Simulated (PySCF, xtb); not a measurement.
C₅H₆O₂, SMILES CC(=O)[C@H]1C=CO1.

GFN2-xTB (xtb) at its own geometry gives an orbital gap of 3.74 eV and a dipole moment of 2.44 D.

The structure is a stationary point at PBE0-D3(BJ)/def2-SVP. The structure was generated by enumeration; whether it is a known compound was not checked. Other conformers were not sampled.

Problem. What does PBE/def2-TZVP in PySCF give? (An estimate is asked for; the answer gives what the named calculation found.)

Solution. gap 3.81 eV (levels -5.76 and -1.94 eV), dipole 2.36 D.
